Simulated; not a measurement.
Reactions of CH$_{6}$BBrSi, SMILES `[SiH3]BCBr`.

Gas-phase electronic energies from the program, PBE0-D4/def2-TZVP geometries. CCSD(T)/CBS is the MP2 limit (def2-TZVPP, def2-QZVPP) plus CCSD(T) − MP2 in def2-TZVPP, frozen cores. This one scheme is used for every species. For Br outer-core shells are correlated without core-valence functions, which leaves a few kJ/mol of doubt a bond. Scalar relativity is left out up to krypton. One conformer a species, not always the lowest. Close contacts that the SMILES don't draw, and that count in the energies: Br···B 2.29 Å in `[SiH3]BCBr`; Br···B 2.47 Å in `CBCBr`; Br···B 2.32 Å in `BCBr`.

Task: Order these by ΔE at CCSD(T)/CBS, lowest first. (Estimate.)
A. `[SiH3]BCBr` + `OCO` → `OCOB[SiH3]` + `CBr`
B. `[SiH3]BCBr` + H₂ → `BCBr` + SiH₄
C. `[SiH3]BCBr` + NH₃ → `NBCBr` + SiH₄
D. `[SiH3]BCBr` + BH₃ → `BB[SiH3]` + `CBr`
E. `[SiH3]BCBr` + H₂O → `OCB[SiH3]` + HBr
F. `[SiH3]BCBr` + CH₃SH → `CSB[SiH3]` + `CBr`
G. `[SiH3]BCBr` + CH₄ → `CBCBr` + SiH₄

Result: C (-35.7 kcal/mol), A (-25.0 kcal/mol), F (-21.2 kcal/mol), B (-7.3 kcal/mol), G (-2.5 kcal/mol), D (+3.3 kcal/mol), E (+17.2 kcal/mol).

Largest T1 diagnostic: 0.015, for `CSB[SiH3]`.

Wall times of runs on species here (2 to 12 atoms): PBE0-D4/def2-TZVPP single point (18 runs), 0.05 to 4.5 s each; MP2/def2-QZVPP single point (9 runs), 6.5 to 31 s each. They ran on 2 to 4 threads of various AMD EPYC, Arm Neoverse and Intel Xeon processors (where recorded). Some hosts were shared, and the program was a development build.
